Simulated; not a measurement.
The numbers below are computed, except where a source is named.
All-electron atom: the terbium ion Tb+ in [Xe] 4f9 6s1 (the NIST ground configuration). Code: a radial shooting solver on a logarithmic mesh with Libxc functionals. Model: scalar-relativistic Kohn-Sham, r2SCAN, spin-unpolarised, spherical densities, finite nucleus; meta-GGA in the generalised Kohn-Sham scheme; Fermi nuclear charge, rms radius 5.06 fm.

Radial electron density D(r) = 4 pi r^2 rho(r):

```
   r/bohr * D(r) (the largest magnitude, 116, reaches the edge; | marks zero)
 0.001432 |   *
 0.001667 |    *
 0.001941 |     *
  0.00226 |      *
 0.002652 |        *
 0.003087 |           *
 0.003594 |             *
 0.004184 |                *
  0.00487 |                   *
 0.005715 |                       *
 0.006654 |                           *
 0.007746 |                               *
 0.009018 |                                  *
  0.01058 |                                     *
  0.01232 |                                       *
  0.01434 |                                        *
   0.0167 |                                        *
  0.01944 |                                       *
  0.02281 |                                     *
  0.02655 |                                    *
  0.03091 |                                    *
  0.03599 |                                      *
   0.0419 |                                          *
  0.04916 |                                                *
  0.05724 |                                                    *
  0.06663 |                                                      *
  0.07757 |                                                    *
   0.0903 |                                               *
    0.106 |                                          *
   0.1234 |                                        *
   0.1436 |                                           *
   0.1672 |                                               *
   0.1946 |                                               *
   0.2284 |                                          *
   0.2659 |                                *
   0.3096 |                       *
   0.3604 |                    *
   0.4195 |                     *
   0.4923 |                        *
   0.5732 |                       *
   0.6673 |                  *
   0.7768 |            *
   0.9043 |        *
    1.061 |      *
    1.235 |     *
    1.438 |   *
    1.674 |  *
    1.965 | *
    2.287 |*
    2.663 |*
      3.1 *
    3.609 *
    4.235 *
     4.93 *
     5.74 *
    6.682 *
    7.779 *
    9.129 *
    10.63 *
```

D(r) has 4 maxima, at r = 0.0148, 0.0661, 0.186, 0.508 bohr, and minima at 0.0285, 0.121, 0.363 bohr, inside which lie 1.94, 11.14, 29.43 electrons.

Timing: the run behind this took 0.14 s on one thread of Arm Neoverse V1. The host was shared with other jobs.
